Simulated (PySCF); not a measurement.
Constitutional and geometric isomers with formula CH6N2Si. Isolated molecules, 0 K electronic values unless said otherwise. One relaxed conformer stands for each flexible species; it need not be the lowest. Strings in code marks are SMILES.

The T1 excitation (TDA) from two functionals at the same geometries (PBE0-D4/def2-TZVP), both in PySCF: PBE-D3(BJ)/def2-TZVP and B3LYP-D3(BJ)/def2-TZVP. B3LYP has the VWN-RPA correlation part, as in Gaussian. Excitations are Tamm–Dancoff values on a coarser integration grid. The basis has no diffuse functions, so Rydberg states are missing or too high.

```tsv
species	B3LYP-D3(BJ)/def2-TZVP (eV)
`N/[SiH]=C\N`	1.54
`N(=C)[SiH2]N`	3.47
`C1N[SiH2]N1`	4.73
```

Problem. What does PBE-D3(BJ)/def2-TZVP give for each?

Solution. 
- `N/[SiH]=C\N`: 1.66
- `N(=C)[SiH2]N`: 3.29
- `C1N[SiH2]N1`: 4.18
Over these rows, drawn at random from the members with no instability flagged (it was tested for open shells, ions and some series alone), PBE minus B3LYP-D3(BJ): mean -0.20 eV, from -0.55 eV to +0.12 eV.
